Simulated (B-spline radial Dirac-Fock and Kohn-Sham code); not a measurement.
## The free livermorium atom: differential elastic cross section for electrons at 5 keV

Level of theory: relativistic (Dirac) partial waves in the static field of the Dirac-Fock atom with Furness-McCarthy exchange, without polarisation or absorption potentials; a radial finite-basis atomic code.

The run's input, task.json:

```json
{"items": [{
  "Z": 116,
  "q": 0,
  "cfg": [[1, 0, 2], [2, 0, 2], [2, 1, 6], [3, 0, 2], [3, 1, 6], [3, 2, 10], [4, 0, 2], [4, 1, 6], [4, 2, 10], [4, 3, 14], [5, 0, 2], [5, 1, 6], [5, 2, 10], [5, 3, 14], [6, 0, 2], [6, 1, 6], [6, 2, 10], [7, 0, 2], [7, 1, 4]],
  "A": 293,
  "rrms": 6.1226,
  "do": "elastic",
  "energies": [[5000, 0]],
  "theta": [0, 1, 2, 3, 5, 7, 10, 15, 20, 25, 30, 40, 50, 60, 70, 80, 90, 100, 110, 120, 130, 140, 150, 160, 170, 180]
}]}
```

Run with: `python xray2_run.py task.json out`

```
θ (°)  dσ/dΩ (a₀²/sr)  Sherman function
    0             431             0.000
    1             368             0.000
    2             246             0.000
    3             146             0.000
    5            51.0            -0.001
    7            20.5            -0.001
   10            7.22             0.000
   15            2.32             0.010
   20            1.05             0.019
   25           0.574             0.008
   30           0.348            -0.031
   40           0.165            -0.091
   50           0.102             0.044
   60          0.0639             0.236
   70          0.0351             0.202
   80          0.0232            -0.293
   90          0.0292            -0.415
  100          0.0411            -0.144
  110          0.0426             0.111
  120          0.0277             0.375
  130         0.00865             0.768
  140         0.00920            -0.431
  150          0.0462            -0.312
  160           0.113            -0.160
  170           0.177            -0.069
  180           0.204             0.000
```

Question: What integrated cross sections go with this distribution?

Answer: The total elastic cross section is 6.46 a₀², the first transport cross section 0.616 a₀² and the second, weighted with (3/2) sin²θ, 0.746 a₀². The mean deflection is ⟨1 − cos θ⟩ = 0.0953, and 3.9 % of the collisions scatter beyond 90°.

On this grid of angles the cross section has minima near 80°, 130°.

Values without a named source are computed, but for edge energies of neutral atoms, which are taken from tables.
